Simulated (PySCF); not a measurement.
C$_{2}$H$_{7}$ClO$_{2}$SSi, singlet, at a GFN2-xTB geometry.

Input for PySCF:
```python
from pyscf import gto, scf, mcscf
import numpy

mol = gto.Mole()
mol.atom = '''
    C    -2.266944   -1.308255    0.549399
    O    -0.863701   -1.219016    0.516729
    Si    0.070956    0.014812    0.066858
    S    -0.479265    1.762341    1.165583
    Cl   -0.077376    0.283569   -1.939630
    O     1.593124   -0.274844    0.488765
    C     2.482422   -1.240133   -0.016022
    H    -2.685564   -0.486058    1.132035
    H    -2.520702   -2.258316    1.017320
    H    -2.674255   -1.273577   -0.462566
    H     0.590061    2.484474    0.877289
    H     2.145733   -2.240810    0.254637
    H     3.457504   -1.045026    0.428076
    H     2.549208   -1.164974   -1.102630
'''
mol.basis = 'sto-3g'
mol.charge = 0
mol.spin = 0
mol.verbose = 4
mol.build()

mf = scf.RHF(mol)
mf.kernel()
mc = mcscf.CASSCF(mf, 4, 6)
mc.fix_spin_(ss=0.0)
mc.kernel()
occ = numpy.linalg.eigvalsh(mc.fcisolver.make_rdm1(mc.ci, mc.ncas, mc.nelecas))[::-1]
ss = mc.fcisolver.spin_square(mc.ci, mc.ncas, mc.nelecas)[0]
print('natural occupations', occ.round(4), ' <S^2>', round(ss, 4))
```

Problem. Predict the nuclear repulsion energy from CASSCF(6,4)/STO-3G run with PySCF.

Solution. 579.1368 Eh

Problem. Predict the SCF-reference HOMO-LUMO gap from CASSCF(6,4)/STO-3G.

Solution. 16.69 eV

Problem. What SCF-reference Mulliken (on the basis functions themselves) charges in atom order does CASSCF(6,4)/STO-3G give?

Solution. C1 -0.05, O2 -0.47, Si3 1.15, S4 -0.08, Cl5 -0.42, O6 -0.46, C7 -0.05, H8 0.06, H9 0.08, H10 0.07, H11 -0.02, H12 0.06, H13 0.08, H14 0.06

Problem. What total energy does CASSCF(6,4)/STO-3G give?

Solution. -1360.0702 Eh

Problem. What SCF-reference HOMO energy does CASSCF(6,4)/STO-3G give?

Solution. -7.86 eV

Problem. Give the natural occupations of the active orbitals at the level CASSCF(6,4)/STO-3G.

Solution. 2.00, 2.00, 1.98, 0.02
